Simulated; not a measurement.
The same hydrolysis along the group B, Al, Ga.

Isolated molecules relaxed with PBE0-D4/def2-TZVP; ΔE leaves out vibrations. CBS: MP2 limit from def2 TZ/QZ plus the TZ coupled-cluster correction, frozen cores. This one scheme is used for every species. Functionals use def2-TZVPP. For Ga outer-core shells are correlated without core-valence functions, which leaves a few kJ/mol of doubt a bond. Scalar relativity is left out up to krypton. One conformer a species, not always the lowest. Close contacts that the SMILES don't draw, and that count in the energies: Ga···O 2.20 Å in `O[Si](O)(O)[O][GaH2]`.

| reaction | CCSD(T)/CBS(def2) (kJ/mol) |
| --- | --- |
| `BO[Si](O)(O)O` + H₂O → `O[Si](O)(O)O` + `BO` | -11 |
| `O[Si](O)(O)[O][AlH2]` + H₂O → `O[Si](O)(O)O` + `[OH][AlH2]` | 24 |
| `O[Si](O)(O)[O][GaH2]` + H₂O → `O[Si](O)(O)O` + `[OH][GaH2]` | ? |

Question: Fill in the missing values. (Estimate.)

Answer: the program gave: `O[Si](O)(O)[O][GaH2]` + H₂O → `O[Si](O)(O)O` + `[OH][GaH2]`: +29.6 kJ/mol.

Largest T1 diagnostic: 0.015, for `[OH][GaH2]`.

Wall-clock times of runs on species here: PBE0-D4/def2-TZVP vibrational analysis (8 runs), 0.8 s to 6 min each. They ran on 2 to 4 threads of various AMD EPYC and Arm Neoverse processors (where recorded), plus one NVIDIA H100 GPU for one of the runs. Some shared hosts and GPUs; development build.
